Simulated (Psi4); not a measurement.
HgI, sextet, at a GFN2-xTB geometry of the parent state (such geometries of metal compounds can be far from the true shape) (a higher spin typed on purpose: HgI is a radical with a doublet ground state, so this is a highly excited state) (core potentials on Hg, I).

The Psi4 input:
```
memory 2 GB

molecule mol {
0 6
Hg   -0.000000   -0.000000   -1.184662
I     0.000000    0.000000    1.788169
}

set {
  basis def2-sv(p)
  reference uks
}

energy('cam-b3lyp')
print_variables()
```

Problem. Estimate the dipole moment that CAM-B3LYP/def2-SV(P) returns for this input.

Solution. 11.71 D

This value belongs to the sextet state on which the SCF converged, which isn't shown to be the lowest.
